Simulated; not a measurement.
Molecular dynamics of CH₃F₃OSi

The input (input.yaml):

```yaml
crystal:
  periodic: [false, false, false]
  atoms:
    - { symbol: Si, position_ang: [-0.007545, -0.012628, 0.01254] }
    - { symbol: O, position_ang: [-0.064282, -0.260716, 1.583804] }
    - { symbol: C, position_ang: [-1.119356, -0.375749, 2.504658] }
    - { symbol: H, position_ang: [-1.780051, -1.199165, 2.233255] }
    - { symbol: H, position_ang: [-0.691949, -0.5726, 3.483675] }
    - { symbol: H, position_ang: [-1.694682, 0.548865, 2.547392] }
    - { symbol: F, position_ang: [1.490959, -0.023035, -0.472707] }
    - { symbol: F, position_ang: [-0.648858, 1.374701, -0.3953] }
    - { symbol: F, position_ang: [-0.797536, -1.123673, -0.790217] }
basis:
  gaussian: { orbitals: def2-SVP }
hamiltonian:
  xc: hf
md:
  timestep: 0.25
  n_steps: 500
  ensemble: nve
  temperature: 500.0
  initial_velocities: maxwell_boltzmann
  seed: 873704
```

Command:

```bash
$ dft run input.yaml --threads 2 --pin off --max-ram 3072MiB --backend cpu --events-out ev --progress --plain --runs-dir out
```

It starts from a relaxed structure.

Output, in part (step lines, the closing report, with atoms numbered from 0):

```
md step     0: t =     0.00 fs  T =   500.0 K  F+E_penalty+E_count = -19089.92130111 eV  E_kin = 0.452410 eV  conserved = -19089.46889112 eV  (33 SCF iters)
md step     1: t =     0.25 fs  T =   498.3 K  F+E_penalty+E_count = -19089.91973087 eV  E_kin = 0.450843 eV  conserved = -19089.46888832 eV  (33 SCF iters)
md step     2: t =     0.50 fs  T =   493.2 K  F+E_penalty+E_count = -19089.91509715 eV  E_kin = 0.446223 eV  conserved = -19089.46887463 eV  (33 SCF iters)
md step     3: t =     0.75 fs  T =   484.9 K  F+E_penalty+E_count = -19089.90762743 eV  E_kin = 0.438777 eV  conserved = -19089.46885076 eV  (33 SCF iters)
md step     4: t =     1.00 fs  T =   474.0 K  F+E_penalty+E_count = -19089.89770945 eV  E_kin = 0.428891 eV  conserved = -19089.46881849 eV  (33 SCF iters)
md step     5: t =     1.25 fs  T =   461.0 K  F+E_penalty+E_count = -19089.88586272 eV  E_kin = 0.417082 eV  conserved = -19089.46878051 eV  (33 SCF iters)
md step     6: t =     1.50 fs  T =   446.4 K  F+E_penalty+E_count = -19089.87269528 eV  E_kin = 0.403955 eV  conserved = -19089.46874023 eV  (33 SCF iters)
md step     7: t =     1.75 fs  T =   431.2 K  F+E_penalty+E_count = -19089.85884966 eV  E_kin = 0.390148 eV  conserved = -19089.46870143 eV  (34 SCF iters)
[... lines left out ...]
md step   497: t =   124.25 fs  T =   275.2 K  F+E_penalty+E_count = -19089.71758330 eV  E_kin = 0.248988 eV  conserved = -19089.46859513 eV  (34 SCF iters)
md step   498: t =   124.50 fs  T =   270.1 K  F+E_penalty+E_count = -19089.71299620 eV  E_kin = 0.244402 eV  conserved = -19089.46859375 eV  (34 SCF iters)
md step   499: t =   124.75 fs  T =   267.1 K  F+E_penalty+E_count = -19089.71028518 eV  E_kin = 0.241680 eV  conserved = -19089.46860496 eV  (34 SCF iters)
md step   500: t =   125.00 fs  T =   266.0 K  F+E_penalty+E_count = -19089.70927228 eV  E_kin = 0.240646 eV  conserved = -19089.46862649 eV  (34 SCF iters)
Total energy: -19089.70927228 eV, -701.5338762867 hartree
Atom 0 at    -0.035562     0.032810     0.045930 Å, force     0.031988     0.260444    -3.250311 eV/Å
Atom 1 at    -0.131534    -0.098263     1.578842 Å, force    -1.006194     0.122341     2.230514 eV/Å
Atom 2 at    -1.062070    -0.647893     2.506155 Å, force     0.925028     1.211479     0.671130 eV/Å
Atom 3 at    -1.397991    -1.577356     2.139291 Å, force    -0.640674    -1.158492    -0.438556 eV/Å
Atom 4 at    -0.461766    -0.817013     3.396163 Å, force    -0.400566    -0.033209     0.235551 eV/Å
Atom 5 at    -1.926023     0.012200     2.749089 Å, force     0.873166    -0.258601    -0.502664 eV/Å
Atom 6 at     1.459076    -0.035889    -0.461463 Å, force     0.120948    -0.378055     0.177029 eV/Å
Atom 7 at    -0.499488     1.431977    -0.569880 Å, force    -0.341807    -0.557278     0.455344 eV/Å
Atom 8 at    -0.873398    -1.138511    -0.674082 Å, force     0.438110     0.791372     0.421962 eV/Å
Dipole moment:    -0.360964    -0.222349     0.677968 e Å
```

The steps, from the saved trajectory:

```
time (fs)  T (K)  potential energy less start (eV)  conserved less start (meV/atom)
      0.0    500                             0.000                             0.00
      4.0    328                             0.156                             0.02
      8.0    237                             0.238                             0.04
     12.0    313                             0.170                             0.02
     16.0    271                             0.208                             0.02
     20.0    199                             0.273                             0.01
     24.0    152                             0.315                             0.02
     28.0    149                             0.318                             0.03
     32.0    169                             0.300                             0.03
     36.0    243                             0.233                             0.01
     40.0    293                             0.187                             0.01
     44.0    207                             0.266                             0.03
     48.0    247                             0.229                             0.04
     52.0    440                             0.054                             0.01
     56.0    350                             0.136                             0.01
     60.0    251                             0.225                             0.02
     64.0    341                             0.144                             0.02
     68.0    287                             0.193                             0.03
     72.0    237                             0.238                             0.02
     76.0    207                             0.265                             0.01
     80.0    208                             0.264                             0.02
     84.0    166                             0.303                             0.03
     88.0    133                             0.332                             0.03
     92.0    227                             0.247                             0.00
     96.0    167                             0.301                             0.01
    100.0    188                             0.283                             0.03
    104.0    311                             0.171                             0.03
    108.0    276                             0.203                             0.02
    112.0    287                             0.193                             0.01
    116.0    398                             0.092                             0.01
    120.0    368                             0.120                             0.03
    124.0    282                             0.197                             0.03
```

All steps were run. The conserved energy stayed within 0.041 meV per atom of its start (net change 0.029 meV per atom), so the integration is sound. Over the second half the temperature averaged 0.51 of the 500 K drawn at the start: a run that starts near a minimum puts about half its kinetic energy into the potential. A run of 0.12 ps of so small a system gives no equilibrium averages.

The same pairs are bonded in the first frame and the last. Pairs count as bonded within 1.25 times the sum of covalent radii (0.12 Å more for H–H).

Last frame:

```xyz
9
Properties=species:S:1:pos:R:3
Si -0.036 0.033 0.046
O -0.132 -0.098 1.579
C -1.062 -0.648 2.506
H -1.398 -1.577 2.139
H -0.462 -0.817 3.396
H -1.926 0.012 2.749
F 1.459 -0.036 -0.462
F -0.499 1.432 -0.570
F -0.873 -1.139 -0.674
```

The run took 7.7 min on 2 threads of Arm Neoverse V2, on a shared host, peak memory 0.2 GiB.
